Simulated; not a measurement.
Species: Rn4+. Configuration: [Hg] 6p2 (the NIST ground configuration). Method: non-relativistic Kohn-Sham, PBE, spin-polarised, spherical densities, point nucleus; open shells are filled with parallel spins first (spin-orbit coupling, left out, can overturn this in heavy ions); relativity is left out, which matters for an element this heavy; computed with a radial shooting solver on a logarithmic mesh with Libxc functionals.

Local quantities along the radius. ELF = 1/(1 + alpha^2) is the electron localisation function; alpha = (tau - tau_W)/tau_unif compares the Pauli kinetic energy density with that of the uniform gas (summed over spins).

r (bohr)    ELF    alpha
0.00123   0.999  0.02627
0.001654  0.999  0.02898
0.002224  0.999  0.03308
0.00299   0.998  0.03954
0.004019  0.997  0.05027
0.005404  0.995  0.06942
0.007265  0.989   0.1068
0.009847  0.965   0.1915
0.01324   0.868   0.3901
0.0178    0.586   0.8403
0.02393   0.343    1.384
0.03217   0.421    1.172
0.04326   0.662   0.7150
0.05816   0.684   0.6790
0.07819   0.445    1.118
0.1051    0.437    1.135
0.1425    0.677   0.6915
0.1915    0.495    1.009
0.2575    0.354    1.352
0.3462    0.702   0.6520
0.4655    0.598   0.8202
0.6259    0.269    1.649
0.8415    0.667   0.7062
1.131     0.624   0.7762
1.521     0.308    1.500
2.061     0.556   0.8936
2.771     0.697   0.6592
3.726     0.239    1.786
5.01      0.005    13.73

On this mesh the ELF has minima near r = 0.028, 0.091, 0.22, 0.63, 1.5 bohr, which separate the shells, and maxima near 0.050 (0.71), 0.14 (0.68), 0.40 (0.72), 0.98 (0.72), 2.4 (0.70).

Self-consistent cycle (total energy in hartree, residual of the potential): 1: -21844.82666, 2e+01; 2: -21861.73352, 8e+00; 3: -21866.89158, 9e-01; 4: -21866.89944, 5e-01; 5: -21866.92578, 1e-01; 6: -21866.92675, 5e-03; 7: -21866.92676, 2e-03; 8: -21866.92676, 3e-04; 9: -21866.92676, 7e-05; 10: -21866.92676, 3e-05; 11: -21866.92676, 5e-06; 12: -21866.92676, 3e-07; 13: -21866.92676, 3e-08; 14: -21866.92676, 1e-09.

The run behind this took 0.23 s of wall time on one thread of Arm Neoverse V2. The host was shared, so the time is rough.
